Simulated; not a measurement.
A first, cheap relaxation of `[SiH3]CC([SiH3])Cl`.

```yaml
crystal:
  periodic: [false, false, false]
  atoms:
    - {symbol: Si, position_ang: [-1.281200, 0.876200, 1.223200]}
    - {symbol: C, position_ang: [-0.398100, 0.926100, -0.415200]}
    - {symbol: C, position_ang: [0.897600, 0.150500, -0.459000]}
    - {symbol: Si, position_ang: [0.917200, -1.715100, -0.500300]}
    - {symbol: Cl, position_ang: [1.839400, 0.632200, -1.946700]}
    - {symbol: H, position_ang: [-0.428000, 1.387300, 2.298700]}
    - {symbol: H, position_ang: [-2.475800, 1.827900, 1.133400]}
    - {symbol: H, position_ang: [-1.757600, -0.436500, 1.506600]}
    - {symbol: H, position_ang: [-1.064100, 0.591400, -1.162700]}
    - {symbol: H, position_ang: [-0.189600, 1.987000, -0.609200]}
    - {symbol: H, position_ang: [1.555600, 0.449200, 0.416700]}
    - {symbol: H, position_ang: [0.002700, -2.179500, -1.601600]}
    - {symbol: H, position_ang: [0.199800, -2.206400, 0.751200]}
    - {symbol: H, position_ang: [2.169200, -2.319500, -0.606200]}
basis:
  gaussian: {orbitals: def2-SVP}
hamiltonian: {xc: pbe, dispersion: d4}
relax: {f_tol: 0.03, max_steps: 200}
```

```sh
$ dft run in.yaml --threads 2 --pin off --events-out ev --progress --plain --max-ram 22528MiB --backend cpu
```

Shortened log:

```
Functional definition: PBE
mean field -30470.75881632 eV, -1119.7797326777 hartree, gradient 2.1e-5 eV, S^2 0.000000; 0 other end points of the search recorded, 0 dependent functions left out
relax step   1: F+E_penalty+E_count = -30471.13453570 eV  Δ(F+E_penalty+E_count) = +0.000e0 eV  max|allowed force component| = 3.094e0 eV/Å  Δτ_max = 0.0000 Å  (28 SCF iters, accepted)
mean field -30471.10277835 eV, -1119.7923730492 hartree, gradient 1.2e-5 eV, S^2 0.000000; 0 other end points of the search recorded, 0 dependent functions left out
relax step   2: F+E_penalty+E_count = -30471.47671222 eV  Δ(F+E_penalty+E_count) = -3.422e-1 eV  max|allowed force component| = 7.595e-1 eV/Å  Δτ_max = 0.0938 Å  (28 SCF iters, accepted)
mean field -30471.14737413 eV, -1119.7940119138 hartree, gradient 1.3e-5 eV, S^2 0.000000; 0 other end points of the search recorded, 0 dependent functions left out
relax step   3: F+E_penalty+E_count = -30471.51945135 eV  Δ(F+E_penalty+E_count) = -4.274e-2 eV  max|allowed force component| = 7.945e-2 eV/Å  Δτ_max = 0.0503 Å  (30 SCF iters, accepted)
mean field -30471.14856469 eV, -1119.7940556662 hartree, gradient 1.3e-5 eV, S^2 0.000000; 0 other end points of the search recorded, 0 dependent functions left out
relax step   4: F+E_penalty+E_count = -30471.52054669 eV  Δ(F+E_penalty+E_count) = -1.095e-3 eV  max|allowed force component| = 2.295e-2 eV/Å  Δτ_max = 0.0131 Å  (31 SCF iters, accepted)
mean field -30471.14856469 eV, -1119.7940556662 hartree, gradient 1.5e-5 eV, S^2 0.000000; 1 other end points of the search recorded, 0 dependent functions left out
Total energy: -30471.52058772 eV, -1119.8077272602 hartree
Atom 0 at    -1.318295     0.879605     1.232922 Å, force     0.006751    -0.013137     0.013580 eV/Å
Atom 1 at    -0.374650     0.944768    -0.424346 Å, force     0.019879     0.007979    -0.022951 eV/Å
Atom 2 at     0.945056     0.182066    -0.463750 Å, force    -0.022053    -0.001956     0.017316 eV/Å
Atom 3 at     0.825960    -1.729826    -0.466182 Å, force     0.017797    -0.000336     0.001451 eV/Å
Atom 4 at     1.872262     0.593648    -1.998635 Å, force    -0.006902    -0.000606    -0.005484 eV/Å
Atom 5 at    -0.412046     1.336809     2.345575 Å, force    -0.004281    -0.008464     0.000939 eV/Å
Atom 6 at    -2.496402     1.810044     1.145259 Å, force     0.000502     0.002754    -0.002551 eV/Å
Atom 7 at    -1.812816    -0.503989     1.553975 Å, force    -0.000857     0.007389    -0.010754 eV/Å
Atom 8 at    -1.050747     0.602382    -1.237711 Å, force    -0.000807    -0.001213     0.005687 eV/Å
Atom 9 at    -0.181095     2.023243    -0.618690 Å, force    -0.003598    -0.000233    -0.001048 eV/Å
Atom 10 at     1.612549     0.509644     0.360501 Å, force     0.004453     0.006610    -0.001822 eV/Å
Atom 11 at    -0.021980    -2.154795    -1.630943 Å, force    -0.002318     0.003505    -0.000934 eV/Å
Atom 12 at     0.192774    -2.216670     0.811473 Å, force    -0.000799     0.000256     0.005946 eV/Å
Atom 13 at     2.206530    -2.306131    -0.580549 Å, force    -0.007766    -0.002547     0.000624 eV/Å
Dipole moment:    -0.151707     0.042121     0.184279 e Å
```

Run time 11 s (2 threads of an AMD EPYC 7R13 on a shared host); peak host memory 0.23 GiB.
